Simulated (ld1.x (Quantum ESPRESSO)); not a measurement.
Results of a calculation; reference values are marked as such.
# Hardness and transferability of assorted potentials

Generated with ld1.x 7.5 (TM, RRKJ, ultrasoft, PAW), atompaw 4.2 or ONCVPSP 4.0.1. The cutoff is in Ry: for ld1.x and atompaw files where the sum of valence levels is converged to 10 mRy in a Bessel basis, for ONCV files where the hardest occupied wave has 1 mHa per electron of residual kinetic energy. The error is the largest all-electron minus pseudo excitation energy over each file’s own four to seven test configurations (ionisations up to +4, promotions, holes and added fractions of an electron), all of which were solved. The labels leave out finer settings (local radius, basis sizes, second energies), which also bear on the numbers. Spin-polarised tests are not counted. The rows are a selection from randomly drawn settings: files with unsolved tests, undetermined cutoffs or missed reference levels are left out.

A true bound ghost makes a file unfit for plane-wave use even where its test errors are small: the radial tests pick states by their node count and pass the ghost by.

```tsv
element	potential	cutoff (Ry)	largest error (meV)	bound ghosts
B	PAW, PBEsol, scalar-relativistic, rc 1.70/1.95 (sp), local smoothed, core correction yes, reference 2s2 2p0.75	12	-6.7	none
Ti	TM, PBEsol, scalar-relativistic, rc 2.10/2.85/2.00/2.15 (spdf), local smoothed, core correction no, reference 3d2 4s1.5 4p0.5	50	+81	none
Tl	PAW, PBEsol, scalar-relativistic, rc 2.25/2.80/2.85 (spd), local smoothed, core correction yes, reference 6s1 6p0	6	-388	none
Rn	TM semilocal, LDA (PZ), scalar-relativistic, rc 1.50/1.95/1.55 (spd), local p, core correction no, reference 5d10 6s2 6p6	70	-104	none
```

(1) Fill in the row for Pt: PAW, LDA (PZ), scalar-relativistic, rc 2.45/3.05/1.65 (spd), local smoothed, core correction yes, reference 5d8 6s0 6p0.

(2) Fill in the row for Sc: RRKJ, PBE, scalar-relativistic, rc 2.45/2.85/2.55 (spd), local s, core correction yes, reference 3d1 4s1.5 4p0.

## Answers

(1) cutoff 40 Ry, largest error -76 meV, bound ghosts: s, p.

(2) cutoff 25 Ry, largest error -57 meV, bound ghosts: none.

Timing: 6 timed runs behind this took 1.3 to 3.3 s of wall time each (median 2.1 s), on one thread (processor not recorded).
